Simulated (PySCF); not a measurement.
HSe, charge -1, singlet, at a GFN2-xTB geometry (a state made from the parent by changing its charge) (in this run its highest filled SCF level lies above zero, so its values depend strongly on the basis, on diffuse functions most of all). Base run: PySCF with PBE/6-311G**.

PySCF was given this input:
```python
from pyscf import gto, scf, dft

mol = gto.M(
    atom='''
Se   -0.00000000   -0.00000000   -0.03928507
H     0.00000000    0.00000000    1.33569224
''',
    basis='6-311g**',
    charge=-1,
    verbose=4,
)

mf = dft.RKS(mol)
mf.xc = 'pbe'
mf.kernel()
```

Variants of this job, named by their change:

```json
[
 {"change": "base", "basis functions": "50", "E (Eh)": "-2401.78379", "HOMO (eV)": "1.59", "HOMO-LUMO gap (eV)": "4.70"},
 {"change": "basis = cc-pVDZ-DK; relativity = spin-free X2C; nucleus = Gaussian (with nucmod='G')", "basis functions": "32", "E (Eh)": "-2430.04843", "HOMO (eV)": "2.37", "HOMO-LUMO gap (eV)": "4.83"},
 {"change": "basis = ANO-RCC-VDZP; relativity = spin-free X2C", "basis functions": "32", "E (Eh)": "-2430.19501", "HOMO (eV)": "1.40", "HOMO-LUMO gap (eV)": "3.61"},
 {"change": "basis = x2c-SVPall; relativity = spin-free X2C", "basis functions": "37", "E (Eh)": "-2429.73636", "HOMO (eV)": "2.54", "HOMO-LUMO gap (eV)": "4.87"},
 {"change": "basis = x2c-SVPall; relativity = none", "basis functions": "37", "E (Eh)": "-2389.41185", "HOMO (eV)": "2.35", "HOMO-LUMO gap (eV)": "5.06"},
 {"change": "basis = ANO-RCC-VDZP; relativity = spin-free X2C; nucleus = Gaussian (with nucmod='G')", "basis functions": "32", "E (Eh)": "-2430.17629", "HOMO (eV)": "1.40", "HOMO-LUMO gap (eV)": "3.61"},
 {"change": "basis = cc-pVDZ-DK; relativity = none", "basis functions": "32", "E (Eh)": "-2385.12847", "HOMO (eV)": "2.26", "HOMO-LUMO gap (eV)": "4.99"},
 {"change": "basis = ANO-RCC-VDZP; relativity = none", "basis functions": "32", "E (Eh)": "-2383.29731", "HOMO (eV)": "1.26", "HOMO-LUMO gap (eV)": "3.75"},
 {"change": "basis = x2c-SVPall; relativity = spin-free X2C; nucleus = Gaussian (with nucmod='G')", "basis functions": "37", "E (Eh)": "-2429.72215", "HOMO (eV)": "2.54", "HOMO-LUMO gap (eV)": "4.87"},
 {"change": "basis = cc-pVDZ-DK; relativity = spin-free X2C", "basis functions": "32", "E (Eh)": "-2430.06449", "HOMO (eV)": "2.37", "HOMO-LUMO gap (eV)": "4.83"}
]
```

Total energies compare only within one method and basis.

Basis sets contracted for a relativistic Hamiltonian are a mismatch without it, so the rows without relativity aren't non-relativistic limits. No row has spin-orbit coupling; sets with core potentials leave out the core electrons.
